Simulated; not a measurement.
## Abstraction of F: GeH2F2 + SbHF → GeH2F + SbHF2

Species: GeH2F2 (difluorogermane) `[F][GeH2][F]`, singlet; SbHF `[F][SbH]`, doublet; GeH2F `[F][GeH2]`, doublet; SbHF2 `[F][SbH][F]`, singlet. A radical takes F: the energy is the difference in strength between the Ge–F bond broken and the Sb–F bond made.

Shapes, held fixed at every level: PBE0-D4/def2-TZVP. Programs: an electronic-structure code. The zero-point and thermal change to 298 K, harmonic and unscaled (PBE0-D4/def2-TZVP), is -2.6 kJ/mol.

```csv
level,kind,ΔH(298 K) (kJ/mol),less CCSD(T)/def2-TZVPP,core time (sum over the molecules)
MP2/def2-TZVPP,perturbation theory,+107.5,+0.9,–
HF/def2-TZVPP,Hartree–Fock,+114.3,+7.7,–
SPW92/def2-TZVPP,LDA,+81.1,-25.5,5.6 s
PBE-D4/def2-TZVPP,GGA,+76.4,-30.2,11 s
B3LYP-D4/def2-TZVPP,global hybrid,+85.0,-21.6,14 s
wB97X-V/def2-TZVPP,range-separated hybrid,+94.3,-12.3,28 s
CCSD(T)/def2-TZVPP,coupled cluster or CI,+106.6,0.0,66 s
```

The highest level, CCSD(T)/def2-TZVPP, gives ΔH(298 K) = +106.6 kJ/mol; the levels span +76.4 to +114.3. The column of differences is taken from that level and isn't an error. No measured value is set beside it here. Open shells run unrestricted. For atoms past krypton def2 sets carry core potentials with scalar relativity. Relativity is left out for Ge. Outer-core shells of Ge, Sb are correlated, in sets that cover them unevenly. Core time is wall time times threads, on shared x86 and Arm servers, and rough.

Cost: 24 timed runs behind this (inputs of 3 to 5 atoms) took 0.4 to 24 s of wall time each (median 2.4 s), on 2 threads of AMD EPYC 7R13 (where recorded). Among them: PBE-D4/def2-TZVPP single point (4 runs), 0.95 to 1.6 s each; PBE0-D4/def2-TZVP vibrational analysis (4 runs), 9.1 to 24 s each. This isn't a like-for-like benchmark. Some hosts were shared with other jobs. The program was a development build.
